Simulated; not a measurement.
Exchange energies: the exact (Fock) value of the Kohn-Sham orbitals and density-functional approximations, as 100 (|E| - |E exact|)/|E exact|, negative where the magnitude is too small. Species: Be2+ [He]; N4+ [He] 2s1; Am+ [Rn] 5f7 7s1; Cs+ [Xe]; Eu [Xe] 4f7 6s2. All-electron calculation, non-relativistic Kohn-Sham, exchange-only PBE, spin-polarised, spherical densities, point nucleus. Program: a radial shooting solver on a logarithmic mesh with Libxc functionals. Every spin shell is full or empty, so the densities are truly spherical. Functionals are evaluated on that one density, not self-consistently.

functional           Be2+       N4+       Am+       Cs+        Eu
exact (hartree)  -2.26273  -4.66343  -454.615  -183.911  -230.241
LDA                -13.99    -13.28     -3.51     -4.69     -4.20
PBE                 -1.56     -1.29     -0.33     -0.44     -0.23
OPTX                -0.23     -0.16     +2.10     +1.30     +1.69
WC                  -3.58     -3.31     -0.57     -0.84     -0.59
AM05               -10.77    -10.38     -3.35     -4.39     -3.94
EV93                +4.39     +4.34     -0.55     -0.38     -0.27
APBE                +0.02     +0.27     +0.22     +0.27     +0.43
revTPSS             +0.22     +0.24     -0.88     -0.94     -0.79
r2SCAN              +0.27     -0.18     -0.22     -0.13     -0.04
MS2                 +0.37     +0.42     -0.67     -0.62     -0.50
Tao-Mo              +0.37     +0.49     -0.82     -0.84     -0.69
TASK                +0.27     -1.60     -1.70     -2.20     -1.99

Time and hardware: 5 timed runs behind this took 0.05 to 0.31 s of wall time each (median 0.19 s), on one thread of Arm Neoverse V2. The hosts were shared, so the times are rough.
